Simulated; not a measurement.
One step, two centres

Four-centre ligand exchange, with the central atom changed down its group and all else kept; in the first member these bonds form or tighten: B–S, H–H; these break or loosen: B–H, H–S.

Gas-phase electronic energies, without zero-point energy, by CCSD(T) at an estimated basis limit (MP2 extrapolated from triple and quadruple zeta, plus CCSD(T) − MP2 in triple zeta); the program, def2-TZVPP and QZVPP, frozen cores, on PBE0-D4/def2-TZVP structures. Extrapolation: Hartree–Fock as exp(−7.88 √X), correlation as X^−2.97. All energies, in kJ/mol, count from the separated reactants, without counterpoise correction; the start and end structures are the complexes reached by relaxing down from the saddle, and deeper ones may exist. Brackets give SMILES, or, where every atom is bracketed, only which atoms are joined. Steps whose reference was doubtful or whose search ended elsewhere are left out.

| reactants | products | start structure | saddle | end structure | saddle by PBE0-D4/TZ |
| --- | --- | --- | --- | --- | --- |
| C₂H₇B ([CH3][BH][CH3]) + H₂S | C₂H₇BS ([CH3][B]([CH3])[SH]) + H₂ | -17.2 | ? | -78.9 | 24.3 |
| C₂H₇Al ([CH3][AlH][CH3]) + H₂S | C₂H₇AlS ([CH3][Al]([CH3])[SH]) + H₂ | -47.8 | 2.3 | -115.3 | -20.9 |

(1) What is the height of the saddle for C₂H₇B ([CH3][BH][CH3]) + H₂S? (To be estimated.)

(2) How do the PBE0-D4 saddles lie against the coupled-cluster estimate?

T1 diagnostic: at most 0.012.

For scale, one of the runs: CCSD(T)/def2-TZVPP, 272 basis functions, launched by `dft run in.yaml --threads 4 --pin off --events-out ev --progress --plain --max-ram 9574MiB`. Hardware: 4 CPU threads of an Arm Neoverse V1, shared host. Wall time 2.4 min; peak host memory 6.8 GiB.

Results:

(1) By the calculation: 49.1 kJ/mol relative to the separated reactants, the higher of the two; above its start structure the barrier is 49.1 − (-17.2) ≈ 66.3 kJ/mol.

Aluminium, larger and more positive than boron, binds the incoming molecule more strongly, and well and saddle both drop.

(2) Both lower, by 23.2 to 24.8 kJ/mol.
